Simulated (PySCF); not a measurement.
NICS in isomers of C8H9NS.

Definitions: NICS(0) = −σiso at the ring centroid; NICS(1) = −σiso and NICS(1)zz = −σzz at ±1 Å along the ring normal z. Level: GIAO PBE0/pcSseg-1 (PySCF, non-relativistic, gas phase) on the GFN2-xTB geometries, one conformer each. Atom numbers follow the mapped SMILES.

Question: Order these rings by mean NICS(1)zz, lowest (most negative) first (ppm).
A. ring C3–C4–S5–C6–C10 in `[CH3:1][CH2:2][c:3]1[cH:4][s:5][c:6]2[cH:7][cH:8][nH:9][c:10]12`
B. ring C4–C5–C6–C7–S10 in `[CH3:1][CH2:2][CH2:3][c:4]1[cH:5][cH:6][c:7]([C:8]#[N:9])[s:10]1`
C. ring C5–C6–C7–C8–C9–N10 in `[CH3:1][C:2](=[S:3])[CH2:4][c:5]1[cH:6][cH:7][cH:8][cH:9][n:10]1`

Answer: C (-27.8), B (-23.5), A (-21.3).

```csv
SMILES,ring,NICS(0),NICS(1),NICS(1)zz,HOMA,rms pucker (Å),ring atoms with four or more neighbours
CC(=S)Cc1ccccn1,6-membered ring with N; formal bonds all aromatic,-7.4,-11.2,-27.8,1.00,0.00,0
CCCc1ccc(C#N)s1,5-membered ring with S; formal bonds all aromatic,-11.9,-10.5,-23.5,0.82,0.00,0
CCc1csc2cc[nH]c12,5-membered ring with S; formal bonds all aromatic,-11.7,-9.8,-21.3,0.78,0.00,0
```

NICS(0) gives another order. The isotropic NICS(1) gives the same order. HOMA uses Krygowski's 1993 parameters. NICS(1) and NICS(1)zz are means over the two faces.

Time and hardware: 3 timed runs behind this (PBE0/pcSseg-1 NMR shielding; inputs of 19 atoms) took 48 s to 2.3 min of wall time each, on one thread of Intel Xeon at 2.5 GHz (where recorded). Some hosts were shared with other jobs, which can slow a run.
